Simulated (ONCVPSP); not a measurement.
Cutoff test, vanadium (V), ONCV

ONCVPSP 4.0.1 input, shortened (lines: element, Z, core and valence counts, functional; n l f; lmax; l rc ep ncon nbas qcut; lloc lpopt rc5 dvloc0; l nproj debl; icmod fcfact rcfact), Wu-Cohen, fully relativistic:

```
  V 23.00    3    4  -118130      upf
    1    0    2.00
    2    0    2.00
    2    1    6.00
    3    0    2.00
    3    1    6.00
    3    2    3.00
    4    0    1.50
    2
    0    1.80    0.00    5    8    8.30
    1    1.10    0.00    5    9    8.70
    2    1.40    0.00    5   10   13.10
    4    5    0.95    1.00
    0    3    3.50
    1    2    1.70
    2    3    2.90
    0    0.00    0.00
```

Open shells are filled in proportion to 2j + 1.

In the p channel the program set the typed energies aside and used -1.739, 0.250 Ha (j = l + 1/2; the other j can differ).

Question: For each optimised wave give the share of its norm inside rc, the residual kinetic energy above qcut (Ha) and the cutoffs (Ha) for errors of 10, 1, 0.1 and 0.01 mHa per electron.

Answer:

```csv
wave,norm inside rc,residual KE,10 mHa,1 mHa,0.1 mHa,0.01 mHa
3s,0.977,3.5e-07,13.9,21.2,26.0,29.7
4s,0.087,3.1e-07,5.3,17.8,24.3,29.0
s projector 3,0.117,1.1e-05,16.0,24.5,29.9,35.1
3p j=3/2,0.633,5.0e-04,16.6,29.6,154.7,211.7
p projector 2 j=3/2,0.072,1.1e-04,14.1,19.4,38.2,109.7
3p j=1/2,0.641,4.8e-04,16.9,24.4,152.0,211.6
p projector 2 j=1/2,0.072,1.0e-04,14.4,19.6,37.9,107.5
3d j=5/2,0.597,4.2e-08,44.7,56.0,65.1,72.6
d projector 2 j=5/2,0.097,5.3e-07,46.6,59.3,69.1,77.1
d projector 3 j=5/2,0.105,4.1e-06,52.4,65.3,75.0,82.7
3d j=3/2,0.599,4.2e-08,44.8,56.0,65.2,72.6
d projector 2 j=3/2,0.097,5.4e-07,46.7,59.4,69.2,77.1
d projector 3 j=3/2,0.106,4.1e-06,52.5,65.4,75.1,82.8
```

The occupied waves need 56 Ha and 155 Ha for 1 and 0.1 mHa.

Time and hardware: the ONCVPSP run behind this took 11 s on one thread (processor not recorded).
